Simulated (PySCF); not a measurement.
These compounds are isomers of formula C8H11NO.

A. SMILES C=C[C@@H](C)Nc1ccoc1
B. SMILES CC(=O)NC1=CCC=CC1
C. `CCCc1cc[n+]([O-])cc1`
D. 3-methoxybenzylamine (c1(CN)cccc(OC)c1)

Spectrum 1. $^{13}$C{$^{1}$H} NMR (computed): δ 167.7 (C), 155.0 (C), 135.7 (CH), 123.9 (CH), 121.7 (CH), 110.2 (CH), 55.7 (CH3), 54.3 (CH2).

Spectrum 2. $^{13}$C{$^{1}$H} NMR (computed): δ 167.9 (C), 142.3 (C), 131.5 (CH), 129.2 (CH), 103.0 (CH), 31.8 (CH2), 30.3 (CH2), 26.2 (CH3).

Spectrum 3. $^{13}$C{$^{1}$H} NMR (computed): δ 152.0 (CH), 147.2 (CH), 142.3 (C), 126.0 (CH), 120.3 (CH2), 110.4 (CH), 54.2 (CH), 15.5 (CH3).

Spectrum 4. $^{13}$C{$^{1}$H} NMR (computed): δ 144.0 (CH), 141.1 (C), 132.2 (CH), 42.7 (CH2), 34.2 (CH2), 17.6 (CH3).

Level of theory: coordinates at the GFN2-xTB level, PBE0/pcSseg-1 with gauge-including orbitals, in PySCF 2.14 (non-relativistic Hamiltonian, one computed conformer, no solvent, one averaged value for each set of equivalent atoms).

Shifts are taken against calculated references (same method and geometry level): TMS for $^{13}$C. Acid and N–H amide carbonyl carbons lie up to 10 ppm further downfield in solution (hydrogen bonding). Shifts are as computed. Against solution values, carbons near 30 ppm lie about +3 ppm off and those near 130 ppm about +5 ppm. Of 1211 compounds with measured shifts, 218 miss one by over three times the rms of a fit or turn the order of signals round; such compounds aren't used in these exercises.

Question: Which spectrum belongs to which compound?

Answer: 1–D, 2–B, 3–A, 4–C.

- Spectrum 1 (D): 8 $^{13}$C signals; δC 167.7 is an aromatic carbon bearing oxygen; δC 135.7 is an aromatic CH.
- Spectrum 2 (B): 8 $^{13}$C signals; δC 167.9 is an amide carbonyl carbon; δC 142.3 is an alkene carbon bearing nitrogen.
- Spectrum 3 (A): 8 $^{13}$C signals; δC 152.0 is an alkene CH; δC 142.3 is an aromatic carbon bearing nitrogen.
- Spectrum 4 (C): 6 $^{13}$C signals; δC 144.0 is an aromatic CH next to a ring nitrogen; δC 132.2 is an aromatic CH.

Time and hardware: 4 timed runs behind this (PBE0/pcSseg-1 NMR shielding; inputs of 21 atoms) took 44 to 92 s of wall time each, on one thread of Arm Neoverse N1 (where recorded). Some hosts were shared with other jobs.
